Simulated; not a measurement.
Species: the uranium ion U4+. Configuration: [Xe] 4f14 5d10 5f2 6s1.5 6p6 7p0.5 (fractional occupations, a model configuration). Calculated with a radial shooting solver on a logarithmic mesh with Libxc functionals: Dirac Kohn-Sham, PBE, spin-unpolarised, spherical densities, finite nucleus; open shells fill j = l - 1/2 first; Fermi nuclear charge, rms radius 5.8571 fm. Some entries of the table are withheld. Estimate them.

| orbital | occ. | eigenvalue (hartree) | r(max) (bohr) | <1/r> (bohr^-1) |
|---|---|---|---|---|
| 1s1/2 | 2 | -4251.441 | 0.008131 | 122.4 |
| 2s1/2 | 2 | -795.3388 | 0.04858 | 30.96 |
| 2p1/2 | 2 | -767.8059 | 0.03464 | 30.95 |
| 2p3/2 | 4 | -627.1797 | 0.04357 | 22.79 |
| 3s1/2 | 2 | -201.9367 | 0.1371 | 11.27 |
| 3p1/2 | 2 | -189.2301 | 0.1268 | 11.19 |
| 3p3/2 | 4 | -156.8315 | 0.1446 | 9.030 |
| 3d3/2 | 4 | -136.3971 | 0.1112 | 8.933 |
| 3d5/2 | 6 | -129.8214 | 0.1159 | 8.498 |
| 4s1/2 | 2 | -52.60284 | 0.3051 | 4.831 |
| 4p1/2 | 2 | -46.84122 | 0.3009 | 4.724 |
| 4p3/2 | 4 | -38.39444 | 0.3354 | 3.983 |
| 4d3/2 | 4 | -29.13494 | 0.3231 | 3.803 |
| 4d5/2 | 6 | -27.58066 | 0.3331 | 3.650 |
| 4f5/2 | 6 | -15.41622 | (1) | 3.383 |
| 4f7/2 | 8 | -15.01127 | (2) | 3.325 |
| 5s1/2 | 2 | -12.87354 | 0.6345 | 2.143 |
| 5p1/2 | 2 | -10.63088 | 0.6527 | 2.033 |
| 5p3/2 | 4 | -8.62963 | 0.7242 | 1.760 |
| 5d3/2 | 4 | -5.32292 | 0.7827 | 1.540 |
| 5d5/2 | 6 | -5.02378 | 0.8061 | 1.484 |
| 6s1/2 | 1.5 | -3.17966 | 1.338 | 0.9279 |
| 6p1/2 | 2 | -2.49936 | 1.449 | 0.8359 |
| 6p3/2 | 4 | -2.12681 | 1.620 | 0.7319 |
| 5f5/2 | 2 | -1.58090 | 1.027 | 1.007 |
| 5f7/2 | 0 | -1.54401 | 1.045 | 0.9868 |
| 6d3/2 | 0 | -1.28567 | (3) | 0.5623 |
| 6d5/2 | 0 | -1.24517 | (4) | 0.5448 |
| 7s1/2 | 0 | -1.16105 | 2.869 | 0.4270 |
| 7p1/2 | 0.5 | -0.96305 | 3.220 | 0.3793 |
| 7p3/2 | 0 | -0.87672 | 3.543 | 0.3455 |
| 6f5/2 | 0 | -0.60784 | 3.649 | 0.3210 |
| 6f7/2 | 0 | -0.60361 | 3.690 | 0.3187 |

Answer. 
(1) 4f5/2 r(max) (bohr): 0.2834
(2) 4f7/2 r(max) (bohr): 0.2878
(3) 6d3/2 r(max) (bohr): 2.016
(4) 6d5/2 r(max) (bohr): 2.078

The run behind this took 0.29 s of wall time on one thread (processor not recorded).
